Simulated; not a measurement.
ZrCp2(OH)2 (C₁₀H₁₂O₂Zr). Charge 0, multiplicity 1. Geometry r2SCAN-D4/def2-SVP, basis def2-TZVP.

```tsv
run	HOMO (eV)	LUMO (eV)
A	-7.42	0.63
B	-6.59	-0.37
C	-5.76	-1.09
D	-5.78	-1.52
E	-5.57	-1.27
```

In the def2 sets Zr takes a core potential; there is no spin–orbit coupling.

Question: The runs used BHLYP, LDA (SPW92), PBE, PBE0, r2SCAN. Estimate which is which.

Answer: A BHLYP (50 % exact exchange); B PBE0 (25 % exact exchange); C r2SCAN (0 % exact exchange); D LDA (SPW92) (0 % exact exchange); E PBE (0 % exact exchange). Exact exchange lowers occupied and raises empty levels; among semilocal functionals meta-GGAs tend to open the gap a little, and such runs are hard to tell apart. The gap grows from 4.26 eV (LDA (SPW92)) to 8.05 eV (BHLYP).

Timing: 5 timed runs behind this (inputs of 25 atoms) took 8.5 to 34 s of wall time each (median 28 s), on 4 threads of Arm Neoverse V1. The hosts were shared with other jobs. The program was a development build.
